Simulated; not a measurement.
Consider the formal exchange of groups at a B–B bond: `BBBr` + `C[SiH3]` → `C[SiH2]BBr` + BH₃.

Isolated molecules relaxed with PBE0-D4/def2-TZVP; ΔE leaves out vibrations. CCSD(T)/CBS adds triple-zeta CCSD(T) − MP2 to the extrapolated MP2 energy (def2 sets, frozen cores). This one scheme is used for every species. For Br outer-core shells are correlated without core-valence functions, which leaves a few kJ/mol of doubt a bond. Scalar relativity is left out up to krypton. One conformer a species, not always the lowest.

`BBBr`:

Cartesian coordinates in Å:
```
B -0.225 0.692 0.498
B 0.469 -0.526 -0.362
Br -0.824 -1.633 -1.248
H -0.560 0.540 1.638
H -0.472 1.751 -0.005
H 1.612 -0.825 -0.521
```

`C[SiH3]`:

Cartesian coordinates in Å:
```
C 0.646 -0.391 0.636
Si -0.578 0.350 -0.570
H 0.921 0.335 1.404
H 1.557 -0.704 0.122
H 0.219 -1.265 1.133
H -1.817 0.778 0.134
H -0.954 -0.642 -1.613
H 0.006 1.539 -1.247
```

`C[SiH2]BBr`:

```xyz
10

C    -0.161    1.457   -0.238
Si   -0.564   -0.223    0.483
B     0.687   -1.685   -0.104
Br    2.128   -1.315   -1.293
H     0.846    1.768    0.051
H    -0.867    2.213    0.112
H    -0.201    1.428   -1.329
H    -1.946   -0.641    0.101
H    -0.527   -0.178    1.975
H     0.605   -2.824    0.242
```

BH₃:

Cartesian coordinates in Å:
```
B 0.000 0.000 0.000
H -0.119 0.004 -1.188
H 0.327 -1.000 0.564
H -0.209 0.996 0.624
```

```json
{"species": "`BBBr`", "CCSD(T)/CBS(def2) energy (Eh)": "-2624.69394"}
{"species": "`C[SiH3]`", "CCSD(T)/CBS(def2) energy (Eh)": "-330.73916"}
{"species": "`C[SiH2]BBr`", "CCSD(T)/CBS(def2) energy (Eh)": "-2928.87572"}
{"species": "BH₃", "CCSD(T)/CBS(def2) energy (Eh)": "-26.55200"}
```

(1) Work out ΔE.

Largest T1 diagnostic among the species: 0.011.

## Answers

(1) ΔE = (-2928.87572) + (-26.55200) − (-2624.69394) − (-330.73916) = 0.00538 Eh = +0.15 eV.

In def2-TZVPP, CCSD(T) changes the Hartree–Fock value by −0.07 eV (the triples alone add −0.02 eV) and MP2 changes it by −0.08 eV. The D4 term adds −0.06 eV with B3LYP and −0.03 eV with PBE0; it sums over pairs of atoms, weighted by their polarisabilities, and B3LYP, whose exchange is more repulsive, gets the larger term.

B3LYP here is the variant with VWN-RPA as its local correlation; programs differ in this.

Wall-clock times of runs on species here (4 to 10 atoms): PBE0-D4/def2-TZVPP single point (4 runs), 0.45 to 2.5 s each; PBE0-D4/def2-TZVP relaxation (4 runs), 2 to 27 s each; CCSD(T)/def2-TZVPP single point (4 runs), 0.85 to 68 s each; PBE0-D4/def2-TZVP vibrational analysis (3 runs), 3.5 to 55 s each. They ran on 2 to 4 threads of various Arm Neoverse and Intel Xeon processors (where recorded). Some hosts were shared, and the program was a development build.
